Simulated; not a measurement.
A set of 12 reactions (ligand exchange), with CCSD(T)/CBS values in kJ/mol:

```tsv
reaction	ΔE
`[NH2][Al]([F])[O][SiH3]` + `OC(O)(O)F` → `OC(O)(F)O[SiH3]` + `[NH2][Al]([OH])[F]`	26.1
`C[Se][SiH2]Cl` + H₂S → `C[Se][SiH2]S` + HCl	34.3
`CC(N)[SiH2]N` + `N[Si](O)(F)F` → `N[SiH2]O[Si](N)(F)F` + `CCN`	-140.0
`C[SiH](F)[SeH]` + `[OH][AlH2]` → `C[SiH](F)[O][AlH2]` + H₂Se	-69.5
`BN([SiH3])[SiH2]F` + `C[O][Mg][OH]` → `C[O][Mg][O][SiH3]` + `BN[SiH2]F`	-85.4
`F[SiH2]C[SiH3]` + `C=CN[SiH2]Cl` → `C=CN([SiH3])[SiH2]Cl` + `C[SiH2]F`	-36.7
`O[SiH2][NH][AlH2]` + `O[SiH2][SiH3]` → `O[SiH2]O[SiH2][SiH3]` + `[NH2][AlH2]`	-59.4
`[F][GeH2][AlH2]` + HI → `[F][GeH2][I]` + `[AlH3]`	-60.7
`BB(C)F` + `CC[SeH]` → `B[Se]CC` + `CBF`	-129.9
`[CH3][Al]([OH])[F]` + CH₃NH₂ → `C[NH][Al]([CH3])[F]` + H₂O	46.8
`C=NC(F)[SiH2]N` + NH₃ → `N[SiH2]N` + `C=NCF`	-72.1
`[CH3][Al]([OH])[F]` + `[GaH2][SeH]` → `[CH3][Al]([OH])[Se][GaH2]` + H–F	29.0
```

Calculated with an electronic-structure code (gas phase, PBE0-D4/def2-TZVP geometries, no zero-point term in ΔE). CCSD(T)/CBS adds triple-zeta CCSD(T) − MP2 to the extrapolated MP2 energy (def2 sets, frozen cores). This one scheme is used for every species. Functionals use def2-TZVPP. B3LYP here is the variant with VWN-RPA as its local correlation; programs differ in this. def2 core potentials past Kr. For Ga, Ge, I, Mg, Se outer-core shells are correlated without core-valence functions, which leaves a few kJ/mol of doubt a bond. Scalar relativity is left out up to krypton. Each species was taken in one conformer, which may not be the lowest. Close contacts that the SMILES don't draw, and that count in the energies: Ga···O 2.10 Å in `[CH3][Al]([OH])[Se][GaH2]`.

**Question.** Give the mean, mean absolute and largest difference (level minus CCSD(T)/CBS, kJ/mol) for: r2SCAN-D4, PBE0-D4, ωB97M-V, B2PLYP, B3LYP, MP2/def2-TZVPP, SCS-MP2/def2-TZVPP, CCSD/def2-TZVPP, CCSD(T)/def2-TZVPP, MP2/def2-QZVPP, SCS-MP2/def2-QZVPP, HF/CBS(def2), MP2/CBS(def2), CCSD/CBS(def2). (An estimate is asked.)

**Answer.** The program gave:
| level | mean | mean absolute | largest |
| --- | --- | --- | --- |
| r2SCAN-D4 | 2.0 | 2.1 | 5.9 |
| PBE0-D4 | 3.1 | 4.5 | 8.5 |
| ωB97M-V | 1.8 | 2.4 | 5.9 |
| B2PLYP | 1.6 | 5.0 | 19.4 |
| B3LYP | 4.3 | 8.2 | 32.8 |
| MP2/def2-TZVPP | -1.8 | 3.1 | -8.8 |
| SCS-MP2/def2-TZVPP | -1.2 | 3.5 | -6.6 |
| CCSD/def2-TZVPP | 0.4 | 3.6 | -9.0 |
| CCSD(T)/def2-TZVPP | 0.2 | 1.3 | -5.1 |
| MP2/def2-QZVPP | -2.0 | 2.9 | -11.1 |
| SCS-MP2/def2-QZVPP | -1.4 | 3.7 | -8.9 |
| HF/CBS(def2) | -2.3 | 17.7 | 30.7 |
| MP2/CBS(def2) | -2.0 | 3.5 | -12.3 |
| CCSD/CBS(def2) | 0.2 | 2.7 | 5.4 |

The largest T1 diagnostic in the set is 0.013, for `C=NC(F)[SiH2]N` (customary mark 0.02).

CCSD(T)/CBS is a level of theory with its own doubt, and the functionals carry their triple-zeta basis error, so these figures describe this set and don't rank the functionals.

Wall times of runs on species here (2 to 15 atoms): PBE0-D4/def2-TZVPP single point (47 runs), 0.15 to 7 s each on 2 to 4 threads, plus one NVIDIA H100 GPU for 4 of the runs; wB97M-V/def2-TZVPP single point (47 runs), 0.55 to 16 s each on 2 to 4 threads, plus one NVIDIA H100 GPU for 4 of the runs; MP2/def2-QZVPP single point (33 runs), 3.4 to 39 s each on 2 to 4 threads, plus one NVIDIA H100 GPU for 4 of the runs; PBE0-D4/def2-TZVP vibrational analysis (36 runs), 0.8 s to 3.2 min each on 2 to 4 threads, plus one NVIDIA H100 GPU for one of the runs. They ran on various AMD EPYC, Arm Neoverse and Intel Xeon processors (where recorded). Some hosts and some GPUs were shared, so the times are rough. The program was a development build.
